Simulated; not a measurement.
Ionisation of the fermium ion Fm3+, [Rn] 5f11, to [Rn] 5f10 as the strength of local exchange is varied. Calculated with a radial shooting solver on a logarithmic mesh with Libxc functionals: Dirac Kohn-Sham, Slater X-alpha exchange (alpha = 2/3 is LDA exchange), no correlation, spin-unpolarised, spherical densities, point nucleus; open shells fill j = l - 1/2 first.

alpha  E(Fm3+) (hartree)  exchange (hartree)  IE (eV)  -e of the level emptied (eV)  <r> of it (bohr)
0.667        -34894.0774           -532.9259   40.073                31.995 (5f7/2)             1.086
0.728        -34942.8513           -582.5117   41.804                33.606 (5f7/2)             1.075
0.815        -35012.5368           -653.4770   44.340                35.976 (5f7/2)             1.059
0.824        -35019.7539           -660.8346   44.607                36.226 (5f7/2)             1.057
0.872        -35058.2711           -700.1272   46.043                37.573 (5f7/2)             1.048
0.897        -35078.3495           -720.6266   46.800                38.284 (5f7/2)             1.044
0.983        -35147.5100           -791.3255   49.452                40.782 (5f7/2)             1.030

NIST Atomic Spectra Database: 39.3 +/- 0.4 eV (semi-empirical). The central value is not met in this range of alpha. Spin polarisation and multiplet splitting are left out, so open shells lie too high by an amount that depends on their filling.

Beside tabulated values, note that spin-unpolarised runs miss the spin-polarisation part of the exchange energy of open shells.

Run times: 14 timed runs behind this took 0.16 to 0.17 s of wall time each (median 0.17 s), on one thread (processor not recorded).
